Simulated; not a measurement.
An input meant for Al5Sb4H16⁻, a cluster cut from zinc blende AlSb (hydrogen-capped) (charge -1, singlet).

```yaml
crystal:
  periodic: [false, false, false]
  atoms:
    - {symbol: Al, position_ang: [0.255452, -3.353879, -0.141339]}
    - {symbol: Al, position_ang: [0.252656, -0.140798, -3.352931]}
    - {symbol: Al, position_ang: [-2.875985, -0.005853, -0.003629]}
    - {symbol: Al, position_ang: [0.246318, 0.139023, 3.352672]}
    - {symbol: Al, position_ang: [0.242729, 3.352437, 0.140663]}
    - {symbol: Sb, position_ang: [-1.138422, -1.481694, -1.480320]}
    - {symbol: Sb, position_ang: [1.407796, -1.744228, 1.745348]}
    - {symbol: Sb, position_ang: [1.402462, 1.750163, -1.747253]}
    - {symbol: Sb, position_ang: [-1.146277, 1.475554, 1.477289]}
    - {symbol: H, position_ang: [1.439843, -3.996167, -1.009322]}
    - {symbol: H, position_ang: [-0.711808, -4.317316, 0.698517]}
    - {symbol: H, position_ang: [1.436037, -1.009593, -3.995704]}
    - {symbol: H, position_ang: [-0.720753, 0.692362, -4.315782]}
    - {symbol: H, position_ang: [-3.685523, -0.983355, 0.974600]}
    - {symbol: H, position_ang: [-3.688110, 0.971224, -0.980042]}
    - {symbol: H, position_ang: [-0.722964, -0.702813, 4.312277]}
    - {symbol: H, position_ang: [1.425455, 1.010180, 4.000119]}
    - {symbol: H, position_ang: [-0.732816, 4.312644, -0.693189]}
    - {symbol: H, position_ang: [1.420324, 3.999613, 1.013870]}
    - {symbol: H, position_ang: [-2.161706, -2.452854, -2.444189]}
    - {symbol: H, position_ang: [2.383230, -2.733246, 2.736604]}
    - {symbol: H, position_ang: [2.718664, -0.970280, 0.977248]}
    - {symbol: H, position_ang: [2.358127, 2.752248, -2.744788]}
    - {symbol: H, position_ang: [2.732950, 0.998643, -0.991310]}
    - {symbol: H, position_ang: [-2.175081, 2.435286, 2.446792]}
basis:
  gaussian: {orbitals: def2-mTZVP}
total_charge: -1
magnetization: {spin_polarized: true, initial_magnetization: 1}
hamiltonian: {xc: {name: RPBE}, dispersion: d4}
scf: {omitted_lower_state_checks: [starts]}
output: {forces: true}
```

```sh
$ dft run in.yaml --threads 2 --pin off --events-out ev --progress --plain --max-ram 31744MiB --backend cuda --devices 0, --max-vram 18GiB
```

(1) Predict how the program answers.

## Answers

(1) The program refused the input. The number of unpaired electrons doesn't fit the electron count.
```
Error: a molecule whose nuclei and cores have a total charge of 173 cannot have a net charge of -1 together with 1 unpaired electrons
```

Cost: the run behind this (25 atoms in its input) lasted 0.05 s of wall time on one NVIDIA H100 GPU, with 2 threads of AMD EPYC 7R13. The host and GPU were shared with other jobs. The program was a development build.
